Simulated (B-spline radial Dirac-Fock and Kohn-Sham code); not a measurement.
## X-ray scattering factor of Fm³⁴⁺

System: Fm³⁴⁺ in the configuration [Kr] 4d10 4f14 5s2 5p4.

Input of the calculation (task.json; shells as n, l, electrons):

```json
{"items": [{
  "Z": 100,
  "q": 34,
  "cfg": [[1, 0, 2], [2, 0, 2], [2, 1, 6], [3, 0, 2], [3, 1, 6], [3, 2, 10], [4, 0, 2], [4, 1, 6], [4, 2, 10], [4, 3, 14], [5, 0, 2], [5, 1, 4]],
  "A": 257,
  "rrms": 5.8852,
  "do": ["scatter"],
  "s": [0.0, 0.06, 0.07, 0.09, 0.11, 0.13, 0.16, 0.2, 0.24, 0.3, 0.37, 0.45, 0.55, 0.68, 0.83, 1.02, 1.25, 1.53, 1.87, 2.3, 2.82, 3.46, 4.24],
  "pz": [0, 0.1, 0.2, 0.3, 0.4, 0.5, 0.6, 0.8, 1.0, 1.2, 1.4, 1.6, 1.8, 2.0, 2.5, 3.0, 4.0, 5.0, 7.0, 10.0, 15.0, 20.0, 30.0, 40.0, 60.0, 100.0],
  "hv_scatter": [1000, 2000, 8047.8, 10000, 17479.3, 30000, 50000, 500000]
}]}
```

Command: `python xray_run.py task.json out`

Method: relativistic Hartree-Fock (Dirac-Fock) wave functions, averaged over the configuration. Computed with a B-spline atomic structure program. f₀ is the Fourier transform of the spherical electron density, S the Waller-Hartree incoherent function, and s = sin θ/λ.

| s (Å⁻¹) | f₀ | S |
| --- | --- | --- |
| 0 | 66.000 | 0.000 |
| 0.06 | 65.847 | 0.131 |
| 0.07 | 65.792 | 0.178 |
| 0.09 | 65.657 | 0.294 |
| 0.11 | 65.488 | 0.436 |
| 0.13 | 65.288 | 0.606 |
| 0.16 | 64.926 | 0.908 |
| 0.2 | 64.337 | 1.394 |
| 0.24 | 63.630 | 1.967 |
| 0.3 | 62.366 | 2.962 |
| 0.37 | 60.619 | 4.283 |
| 0.45 | 58.328 | 5.933 |
| 0.55 | 55.144 | 8.099 |
| 0.68 | 50.717 | 10.938 |
| 0.83 | 45.567 | 14.111 |
| 1.02 | 39.456 | 17.856 |
| 1.25 | 33.095 | 21.898 |
| 1.53 | 26.984 | 26.146 |
| 1.87 | 21.615 | 30.616 |
| 2.3 | 17.249 | 35.611 |
| 2.82 | 14.234 | 40.886 |
| 3.46 | 11.882 | 45.983 |
| 4.24 | 9.459 | 50.258 |

f₀ starts at the number of electrons, 66, and has fallen to half at s ≈ 1.25 Å⁻¹. The sum of ⟨r²⟩ over the electrons is 5.778 bohr².
